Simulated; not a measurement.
`[CH3][GeH]([OH])[F]` + NH₃ → `[CH3][GeH]([NH2])[F]` + H₂O  (ligand exchange at a Ge–O bond)

Gas-phase electronic energies from the program, PBE0-D4/def2-TZVP geometries. CBS: MP2 limit from def2 TZ/QZ plus the TZ coupled-cluster correction, frozen cores. This one scheme is used for every species. Functionals use def2-TZVPP. B3LYP here is the variant with VWN-RPA as its local correlation; programs differ in this. For Ge outer-core shells are correlated without core-valence functions, which leaves a few kJ/mol of doubt a bond. Scalar relativity is left out up to krypton. Each species was taken in one conformer, which may not be the lowest.

```json
{"level": "B3LYP-D4", "ΔE (kJ/mol)": "25.7", "difference from CCSD(T)/CBS": "4.4"}
{"level": "r2SCANh-D4", "ΔE (kJ/mol)": "26.5", "difference from CCSD(T)/CBS": "5.2"}
{"level": "ωB97X-V", "ΔE (kJ/mol)": "25.7", "difference from CCSD(T)/CBS": "4.4"}
{"level": "BLYP", "ΔE (kJ/mol)": "30.1", "difference from CCSD(T)/CBS": "8.8"}
{"level": "r2SCAN0", "ΔE (kJ/mol)": "25.7", "difference from CCSD(T)/CBS": "4.4"}
{"level": "BHLYP", "ΔE (kJ/mol)": "27.8", "difference from CCSD(T)/CBS": "6.5"}
{"level": "RPA@PBE/def2-TZVPP", "ΔE (kJ/mol)": "24.5", "difference from CCSD(T)/CBS": "3.2"}
{"level": "MP2/def2-QZVPP", "ΔE (kJ/mol)": "21.6", "difference from CCSD(T)/CBS": "0.3"}
{"level": "HF/CBS(def2)", "ΔE (kJ/mol)": "30.5", "difference from CCSD(T)/CBS": "9.2"}
{"level": "CCSD/CBS(def2)", "ΔE (kJ/mol)": "21.5", "difference from CCSD(T)/CBS": "0.2"}
{"level": "CCSD(T)/CBS", "ΔE (kJ/mol)": "21.3", "difference from CCSD(T)/CBS": "0"}
```

Largest T1 diagnostic among the species: 0.011.

At CCSD(T), def2-SVP lies +5.4 kJ/mol from the extrapolated value and def2-TZVPP +2.5 kJ/mol. Leaving LDA and LC-ωPBE aside and taking each functional with its dispersion term where it has one, the values, not all of them listed here, spread over 8.9 kJ/mol, from PBE0-D4 to B97M-V. LDA lies −4.1 kJ/mol from PBE without D4. In def2-TZVPP, CCSD(T) changes the Hartree–Fock value by −6.2 kJ/mol (the triples alone add −0.2 kJ/mol) and MP2 changes it by −7.1 kJ/mol.

CCSD(T)/CBS has its own doubt, a few kJ/mol and more with outer-core shells, so smaller differences from it don't rank the levels.

Wall-clock times of runs on species here (3 to 10 atoms): PBE0-D4/def2-TZVPP single point (4 runs), 0.2 to 2.7 s each on 2 to 4 threads; B3LYP-D4/def2-TZVPP single point (4 runs), 0.25 to 4 s each on 2 to 4 threads; CCSD(T)/def2-SVP single point (4 runs), 0.15 to 6.5 s each on 2 to 4 threads; CCSD(T)/def2-QZVPP single point (2 runs), 1.4 to 10 s each on 2 threads; MP2/def2-QZVPP single point (2 runs), 16 to 24 s each on 4 threads; CCSD(T)/def2-TZVPP single point (4 runs), 0.3 s to 2.6 min each on 2 to 4 threads. They ran on AMD EPYC 7R13 or Arm Neoverse V1 (where recorded). Some hosts were shared, and the program was a development build.
